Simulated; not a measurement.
The numbers below are computed, except where a source is named.
All-electron atom: Am4+ in [Rn] 5f4 7s1 (not the ground configuration).

Code: a radial shooting solver on a logarithmic mesh with Libxc functionals. Model: Dirac Kohn-Sham, PBE, spin-unpolarised, spherical densities, finite nucleus; open shells fill j = l - 1/2 first; Fermi nuclear charge, rms radius 5.9048 fm.

Energy parts (eV):
part                       energy
total                  -829750.89
kinetic                1032897.70
electron-nucleus      -2152349.09
Hartree                 303473.46
exchange-correlation    -13772.96

Orbitals (lengths in bohr, moments of r in powers of bohr; r(max) is where P^2 peaks):
orbital  occ.  eigenvalue (eV)    r(max)       <r^4>  small-component weight
1s1/2       2        -125129.0  0.007664   1.653e-07                1.37e-01
2s1/2       2        -23701.21   0.04622  0.00002204                3.26e-02
2p1/2       2        -22910.40   0.03266  0.00001245                3.28e-02
2p3/2       4        -18416.51   0.04199  0.00002484                2.73e-02
3s1/2       2        -6084.003    0.1307   0.0007824                1.12e-02
3p1/2       2        -5717.131    0.1206   0.0006581                1.12e-02
3p3/2       4        -4673.005    0.1391    0.001088                9.60e-03
3d3/2       4        -4087.644    0.1067   0.0006824                9.50e-03
3d5/2       6        -3879.645    0.1115   0.0007864                9.10e-03
4s1/2       2        -1617.525    0.2903     0.01561                4.13e-03
4p1/2       2        -1449.238    0.2858     0.01573                4.03e-03
4p3/2       4        -1172.542    0.3212     0.02472                3.41e-03
4d3/2       4        -903.7309    0.3084     0.02544                3.20e-03
4d5/2       6        -853.3659    0.3184     0.02876                3.05e-03
4f5/2       6        -499.6594    0.2687     0.02894                2.71e-03
4f7/2       8        -486.1669    0.2731     0.03069                2.65e-03
5s1/2       2        -403.6976    0.5979      0.2688                1.37e-03
5p1/2       2        -336.4309    0.6127      0.3165                1.28e-03
5p3/2       4        -268.0672    0.6846      0.4988                1.06e-03
5d3/2       4        -168.7305    0.7325      0.7955                8.63e-04
5d5/2       6        -158.4120    0.7553      0.9071                8.16e-04
5f5/2       4         -51.4652    0.9189       4.215                4.46e-04
5f7/2       0         -49.9985    0.9350       4.571                4.30e-04
6s1/2       2         -97.2643     1.245       5.554                3.63e-04
6p1/2       2         -76.2804     1.341       8.137                3.04e-04
6p3/2       4         -63.3558     1.514       13.31                2.40e-04
6d3/2       0         -37.7229     1.871       37.69                1.46e-04
6d5/2       0         -36.3682     1.936       42.75                1.38e-04
6f5/2       0         -17.2838     3.373       356.2                5.29e-05
6f7/2       0         -17.1542     3.414       368.9                5.26e-05
7s1/2       1         -33.9422     2.686       109.9                9.27e-05
7p1/2       0         -28.0003     3.010       174.2                7.57e-05
7p3/2       0         -25.1603     3.349       252.9                6.50e-05

The highest occupied level is 7s1/2 at -33.942 eV. The configuration is held as typed, so some empty levels lie below it. The electron density at the nucleus is 7.883e+06 e/bohr^3. Summed over all electrons, <r^2> = 52.34 bohr^2, which gives a Langevin (diamagnetic) susceptibility term of -41.5 x 10^-6 cm^3/mol.

The calculation behind this needed 0.18 s (wall time) on one thread (processor not recorded).
